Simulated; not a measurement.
Question: All-electron atom: Rf5+ in [Rn] 5f13 (the NIST ground configuration). All-electron calculation, scalar-relativistic Kohn-Sham, PBEsol, spin-polarised, spherical densities, finite nucleus; open shells are filled with parallel spins first (spin-orbit coupling, left out, can overturn this in heavy ions); Fermi nuclear charge, rms radius 5.95 fm (estimated from 0.836 A^(1/3) + 0.57 fm). Program: a radial shooting solver on a logarithmic mesh with Libxc functionals. Some entries of the table are withheld. Estimate them.

| orbital | occ. | eigenvalue (eV) | r(max) (bohr) |
|---|---|---|---|
| 1s down | 1 | -157656.3 | 0.006355 |
| 1s up | 1 | -157656.3 | 0.006355 |
| 2s up | 1 | -31029.86 | 0.03948 |
| 2s down | 1 | -31029.85 | 0.03948 |
| 2p up | 3 | -24468.94 | 0.03521 |
| 2p down | 3 | -24468.93 | 0.03521 |
| 3s up | 1 | -8175.843 | 0.1130 |
| 3s down | 1 | -8175.659 | 0.1130 |
| 3p up | 3 | -6402.813 | 0.1191 |
| 3p down | 3 | -6402.614 | 0.1191 |
| 3d up | 5 | -5149.478 | 0.09804 |
| 3d down | 5 | -5149.317 | 0.09804 |
| 4s up | 1 | -2271.230 | 0.2503 |
| 4s down | 1 | -2271.106 | 0.2503 |
| 4p up | 3 | -1695.236 | 0.2740 |
| 4p down | 3 | -1695.129 | 0.2740 |
| 4d up | 5 | -1217.648 | 0.2764 |
| 4d down | 5 | -1217.528 | 0.2764 |
| 4f up | 7 | -747.2799 | 0.2349 |
| 4f down | 7 | -747.0983 | 0.2349 |
| 5s up | 1 | -583.6859 | 0.5050 |
| 5s down | 1 | -583.1653 | 0.5049 |
| 5p up | 3 | -396.2587 | 0.5693 |
| 5p down | 3 | -395.6199 | 0.5692 |
| 5d up | 5 | -229.0219 | (1) |
| 5d down | 5 | -228.3214 | (2) |
| 6s up | 1 | (3) | (4) |
| 6s down | 1 | (5) | (6) |
| 6p up | 3 | -88.0443 | 1.255 |
| 6p down | 3 | -87.6790 | 1.257 |
| 5f up | 7 | -75.7895 | 0.7368 |
| 5f down | 6 | -75.1273 | 0.7367 |

Answer: 
(1) 5d up r(max) (bohr): 0.6313
(2) 5d down r(max) (bohr): 0.6311
(3) 6s up eigenvalue (eV): -134.3017
(4) 6s up r(max) (bohr): 1.039
(5) 6s down eigenvalue (eV): -133.7658
(6) 6s down r(max) (bohr): 1.039

Run time: the run behind this took 0.33 s on one thread (processor not recorded).
